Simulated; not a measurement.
```yaml
crystal:
  periodic: [false, false, false]
  atoms:
    - {symbol: Cu, position_ang: [-0.070178, -0.585678, 0.018852]}
    - {symbol: S, position_ang: [-0.081443, -0.595467, 2.171663]}
    - {symbol: C, position_ang: [-1.344255, 0.642608, 2.610329]}
    - {symbol: C, position_ang: [1.426794, 0.315821, 2.635033]}
    - {symbol: H, position_ang: [-1.170326, 1.583214, 2.069171]}
    - {symbol: H, position_ang: [-1.331593, 0.809585, 3.697647]}
    - {symbol: H, position_ang: [-2.316015, 0.224157, 2.315584]}
    - {symbol: H, position_ang: [1.483409, 1.272164, 2.096487]}
    - {symbol: H, position_ang: [1.436817, 0.479117, 3.722970]}
    - {symbol: H, position_ang: [2.279486, -0.315882, 2.351810]}
    - {symbol: N, position_ang: [-0.068526, -0.497081, -1.809586]}
    - {symbol: Si, position_ang: [-0.003641, 1.105799, -2.430885]}
    - {symbol: Si, position_ang: [-0.069941, -1.975433, -2.692497]}
    - {symbol: H, position_ang: [1.258828, 1.426764, -3.184387]}
    - {symbol: H, position_ang: [-0.074634, 2.093909, -1.296491]}
    - {symbol: H, position_ang: [-1.137465, 1.443095, -3.360038]}
    - {symbol: H, position_ang: [-1.198262, -2.076282, -3.682304]}
    - {symbol: H, position_ang: [-0.208880, -3.137797, -1.752539]}
    - {symbol: H, position_ang: [1.189815, -2.212642, -3.480840]}
basis:
  gaussian: {orbitals: def2-TZVPD}
total_charge: -1
magnetization: {spin_polarized: true, initial_magnetization: 1}
hamiltonian: {xc: pbe0, dispersion: d4}
scf: {omitted_lower_state_checks: [starts]}
output: {orbitals: {seedname: orbitals}}
```

```sh
$ dft run in.yaml --threads 4 --pin off --events-out ev --progress --plain --max-ram 4787MiB
```

**Question.** Does this run fit into the memory that it is given?

**Answer.** No. It has 399 basis functions, and the program plans for 6 GiB where 5 GiB are given.

Time and hardware: the PBE0-D4/def2-TZVPD single point behind this (19 atoms in its input) lasted 8.5 s of wall time on 4 threads of Arm Neoverse V1. The host was shared with other jobs. The program was a development build.
